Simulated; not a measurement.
Species: S III. Configuration: [Ne] 3s2 3p1 3d1 (not the ground configuration). All-electron calculation, non-relativistic Kohn-Sham, AM05, spin-polarised, spherical densities, point nucleus; open shells are filled with parallel spins first. Program: a radial shooting solver on a logarithmic mesh with Libxc functionals.

Local quantities along the radius. ELF = 1/(1 + alpha^2) is the electron localisation function; alpha = (tau - tau_W)/tau_unif compares the Pauli kinetic energy density with that of the uniform gas (summed over spins); r v_xc is r times the local exchange-correlation potential of spin up (hartree bohr); 4 pi r^2 rho is in e/bohr.

r (bohr),ELF,alpha,r v_xc,4 pi r^2 rho
0.005886,1.000,0.01078,-0.07839,0.9602
0.007543,1.000,0.01158,-0.09834,1.496
0.009666,1.000,0.01269,-0.1229,2.295
0.01249,1.000,0.01434,-0.1538,3.499
0.016,1.000,0.01672,-0.1897,5.137
0.02067,1.000,0.02050,-0.2331,7.388
0.02649,0.999,0.02647,-0.2811,10.09
0.03421,0.999,0.03722,-0.3351,13.18
0.04384,0.997,0.05692,-0.3890,15.99
0.05618,0.991,0.09774,-0.4395,17.90
0.07258,0.963,0.1968,-0.4808,18.16
0.093,0.837,0.4419,-0.5029,16.54
0.1201,0.476,1.049,-0.5054,13.83
0.154,0.235,1.804,-0.5103,12.04
0.1989,0.294,1.551,-0.5900,12.70
0.2548,0.591,0.8320,-0.6961,15.38
0.3266,0.807,0.4883,-0.7966,17.45
0.4218,0.865,0.3945,-0.8553,16.07
0.5406,0.808,0.4869,-0.8295,11.27
0.6983,0.423,1.168,-0.7122,5.871
0.8948,0.101,2.987,-0.6000,3.072
1.156,0.282,1.594,-0.7323,2.655
1.481,0.696,0.6616,-0.8367,2.668
1.898,0.653,0.7286,-0.8479,1.976
2.452,0.347,1.371,-0.7305,0.9730
3.142,0.097,3.046,-0.5583,0.3477
4.059,0.019,7.224,-0.3963,0.08898
5.201,0.003,18.84,-0.2787,0.01662
6.719,0.000,73.36,-0.1894,0.001625

On this mesh the ELF has minima near r = 0.17, 0.89 bohr, which separate the shells, and maxima near 0.42 (0.87), 1.7 (0.72).

Self-consistent cycle (total energy in hartree, residual of the potential): 1: -394.043709, 4e+00; 2: -394.728010, 2e+00; 3: -395.072345, 1e-01; 4: -395.072766, 5e-02; 5: -395.072948, 5e-03; 6: -395.072951, 5e-04; 7: -395.072951, 1e-04; 8: -395.072951, 1e-05; 9: -395.072951, 4e-07; 10: -395.072951, 2e-07; 11: -395.072951, 4e-08; 12: -395.072951, 2e-09.

The run behind this took 0.12 s (wall time) on one thread (processor not recorded).
